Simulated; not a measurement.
Neutral zirconium, configuration [Kr] 5s2 6s2 (not the ground configuration).

Method: Dirac Kohn-Sham, exchange-only LDA, spin-unpolarised, spherical densities, point nucleus; computed with a radial shooting solver on a logarithmic mesh with Libxc functionals.

Energy parts (Ry):
total: -7181.71133
kinetic: 7425.14356
electron-nucleus: -17314.55735
Hartree: 2919.51453
exchange: -211.81207

Orbitals (lengths in bohr, moments of r in powers of bohr):
[
 {"orbital": "1s1/2", "occ.": "2", "eigenvalue (Ry)": "-1308.473", "<r^2>": "0.001857"},
 {"orbital": "2s1/2", "occ.": "2", "eigenvalue (Ry)": "-182.1151", "<r^2>": "0.03119"},
 {"orbital": "2p1/2", "occ.": "2", "eigenvalue (Ry)": "-166.9044", "<r^2>": "0.02363"},
 {"orbital": "2p3/2", "occ.": "4", "eigenvalue (Ry)": "-160.6067", "<r^2>": "0.02502"},
 {"orbital": "3s1/2", "occ.": "2", "eigenvalue (Ry)": "-30.57444", "<r^2>": "0.2420"},
 {"orbital": "3p1/2", "occ.": "2", "eigenvalue (Ry)": "-24.91233", "<r^2>": "0.2422"},
 {"orbital": "3p3/2", "occ.": "4", "eigenvalue (Ry)": "-23.90799", "<r^2>": "0.2534"},
 {"orbital": "3d3/2", "occ.": "4", "eigenvalue (Ry)": "-13.88844", "<r^2>": "0.2460"},
 {"orbital": "3d5/2", "occ.": "6", "eigenvalue (Ry)": "-13.70475", "<r^2>": "0.2497"},
 {"orbital": "4s1/2", "occ.": "2", "eigenvalue (Ry)": "-4.88902", "<r^2>": "1.628"},
 {"orbital": "4p1/2", "occ.": "2", "eigenvalue (Ry)": "-3.33641", "<r^2>": "1.990"},
 {"orbital": "4p3/2", "occ.": "4", "eigenvalue (Ry)": "-3.19749", "<r^2>": "2.077"},
 {"orbital": "5s1/2", "occ.": "2", "eigenvalue (Ry)": "-0.76377", "<r^2>": "10.71"},
 {"orbital": "5p1/2", "occ.": "0", "eigenvalue (Ry)": "-0.43418", "<r^2>": "15.73"},
 {"orbital": "5p3/2", "occ.": "0", "eigenvalue (Ry)": "-0.41630", "<r^2>": "16.40"},
 {"orbital": "6s1/2", "occ.": "2", "eigenvalue (Ry)": "-0.11671", "<r^2>": "66.41"},
 {"orbital": "7s1/2", "occ.": "0", "eigenvalue (Ry)": "-0.00239", "<r^2>": "709.0"}
]

The highest occupied level is 6s1/2 at -1.588 eV. The configuration is held as typed, so some empty levels lie below it. Summed over all electrons, <r^2> = 174.5 bohr^2, which gives a Langevin (diamagnetic) susceptibility term of -138 x 10^-6 cm^3/mol. The density falls to 0.001 e/bohr^3 at r = 4.85 bohr.

Run time: the calculation behind this took 0.16 s of wall time on one thread of Arm Neoverse N1. The host was shared with other jobs.
